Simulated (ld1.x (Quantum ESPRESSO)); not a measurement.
**Varying the RRKJ potential for Po**

Base potential:

polonium (Po), norm-conserving RRKJ (Kleinman–Bylander form), made with ld1.x (Quantum ESPRESSO) 7.5 (revPBE, scalar-relativistic). Core [Xe] 4f14, reference 5d10 6s2 6p3 (charge +1). Waves: 6p (bound): rc 2.00 bohr; 5d (bound): rc 1.00 bohr; 6s (bound): rc 1.50 bohr. Local part: the s channel. Core correction: none.

Cutoffs, loose and tight: the cutoffs (Ry, on a coarse ladder) from which the occupation-weighted sum of valence levels, in a spherical-Bessel basis at the reference potential, stays within 10 and 1 mRy of its value at 400 Ry. They do not see the model core or the augmentation charge, which bear on the density cutoff. Test errors are all-electron minus pseudo excitation energies from the reference, over the configurations 5d10 6s2 6p4; 5d10 6s2 6p2; 5d10 6s2 6p1; 5d10 6s1 6p4; 5d10 6s1 6p5; 5d10 6s2 6p0; 5d10 6s2 6p3.5. A dash means not determined; rows that change the core or the reference have their own tests.

A true bound ghost makes a file unfit for plane-wave use even where its test errors are small: the radial tests pick states by their node count and pass the ghost by.

```csv
change,outcome,"cutoff, loose","cutoff, tight",bound ghosts,largest test error (meV)
base,generated,180 Ry,300 Ry,none,-18
"all radii scaled by about 0.83 (s 1.24, p 1.66, d 0.82 bohr)",generated,over 300 Ry,over 300 Ry,"p, s (extra level of the local part)",+238
"all radii scaled by about 0.89 (s 1.34, p 1.78, d 0.90 bohr)",generated,180 Ry,300 Ry,p,+99
"all radii scaled by about 1.05 (s 1.58, p 2.10, d 1.04 bohr)",failed: compute_phi: phi has nodes before r_c,–,–,–,–
"all radii scaled by about 1.10 (s 1.64, p 2.20, d 1.10 bohr)",failed: compute_phi: phi has nodes before r_c,–,–,–,–
"all radii scaled by about 1.19 (s 1.78, p 2.38, d 1.20 bohr)",failed: compute_phi: phi has nodes before r_c,–,–,–,–
"all radii scaled by about 1.24 (s 1.86, p 2.46, d 1.24 bohr)",failed: compute_phi: phi has nodes before r_c,–,–,–,–
"all radii scaled by about 1.33 (s 2.00, p 2.66, d 1.34 bohr)",failed: compute_phi: phi has nodes before r_c,–,–,–,–
"all radii scaled by about 1.37 (s 2.06, p 2.74, d 1.38 bohr)",generated,90 Ry,140 Ry,none,+17
```

What comes out with this change to the base: all radii scaled by about 0.75 (s 1.12, p 1.50, d 0.74 bohr)?

outcome: failed: compute_chi: n is too large. Cause: the Bessel-function wave could not be built (negative determinant in compute_phi), and the routine for χ then failed on it.

Reading the sweep of the scale of all radii (base = 1) (base included, trends over the rows without a ghost): Bound ghosts are found at 0.83, 0.89. The generation fails at 0.75, 1.05, 1.1, 1.19, 1.24, 1.33.

Timing: 10 timed runs behind this (6 unconverged or failed) lasted 0.17 to 3.4 s of wall time each (median 0.18 s), on one thread (processor not recorded).
